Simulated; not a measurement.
Consider the ligand exchange at a Ge–Te bond: `[CH3][GeH2][TeH]` + `N=CO` → `[CH3][GeH2]/[N]=C\O` + H₂Te.

Program: an electronic-structure code. Geometries: PBE0-D4/def2-TZVP. ΔE: electronic, gas phase. CCSD(T)/CBS adds triple-zeta CCSD(T) − MP2 to the extrapolated MP2 energy (def2 sets, frozen cores). This one scheme is used for every species. Functionals use def2-TZVPP. B3LYP here is the variant with VWN-RPA as its local correlation; programs differ in this. def2 core potentials past Kr. For Ge, Te outer-core shells are correlated without core-valence functions, which leaves a few kJ/mol of doubt a bond. Scalar relativity is left out up to krypton. Each species was taken in one conformer, which may not be the lowest.

(1) Is it downhill or uphill in electronic energy at CCSD(T)/CBS, and by how much? (An estimate is asked.)

(2) What do these levels give: r2SCAN-D4, PBE0-D4, B3LYP-D4, B2PLYP, r2SCAN, PBE0, B3LYP, HF/def2-TZVPP, CCSD(T)/def2-TZVPP, HF/def2-QZVPP, MP2/def2-QZVPP, SCS-MP2/def2-QZVPP? (Best estimate.)

Largest T1 diagnostic among the species: 0.014.

## Answers

(1) Computed: Uphill: ΔE = +72.3 kJ/mol.

(2) Computed: r2SCAN-D4 71.1, PBE0-D4 76.6, B3LYP-D4 71.2, B2PLYP 69.4, r2SCAN 71.6, PBE0 77.0, B3LYP 71.8, HF/def2-TZVPP 73.1, CCSD(T)/def2-TZVPP 64.2, HF/def2-QZVPP 73.2, MP2/def2-QZVPP 74.0, SCS-MP2/def2-QZVPP 70.4 kJ/mol.

In def2-TZVPP, CCSD(T) changes the Hartree–Fock value by −8.9 kJ/mol (the triples alone add −1.7 kJ/mol) and MP2 changes it by −3.8 kJ/mol.

Wall-clock times of runs on species here (3 to 12 atoms): PBE0-D4/def2-TZVPP single point (4 runs), 0.25 to 3.9 s each on 2 to 4 threads; CCSD(T)/def2-QZVPP single point (2 runs), 3 s to 9.2 min each on 2 threads. They ran on Arm Neoverse V1 or Arm Neoverse V2 (where recorded). Some hosts were shared with other jobs. The program was a development build.
